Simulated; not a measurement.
Values are calculated unless marked as measured or tabulated.
Exchange energies: the exact (Fock) value of the Kohn-Sham orbitals and density-functional approximations, in hartree. Species: K [Ar] 4s1; Tl13+ [Xe] 4f14; Am42+ [Kr] 4d10 4f7. Level of theory: non-relativistic Kohn-Sham, exchange-only PBE, spin-polarised, spherical densities, point nucleus (a radial shooting solver on a logarithmic mesh with Libxc functionals). Every spin shell is full or empty, so the densities are truly spherical. Functionals are evaluated on that one density, not self-consistently.

| functional | K | Tl13+ | Am42+ |
|---|---|---|---|
| exact | -32.6237 | -343.391 | -389.319 |
| LDA | -30.181 | -330.23 | -373.14 |
| B88 | -32.621 | -343.70 | -389.04 |
| PBE | -32.453 | -342.28 | -387.36 |
| PBEsol | -31.541 | -337.24 | -381.51 |
| RPBE | -32.611 | -342.73 | -388.04 |
| B86b | -32.649 | -343.47 | -388.74 |
| TPSS | -32.679 | -341.99 | -387.21 |
| revTPSS | -32.448 | -340.34 | -385.35 |
| SCAN | -32.719 | -343.65 | -389.03 |
| r2SCAN | -32.627 | -342.82 | -388.19 |
| MVS | -32.564 | -343.65 | -389.14 |

Timing: 3 timed runs behind this needed 0.15 to 0.27 s of wall time each, on one thread (processor not recorded).
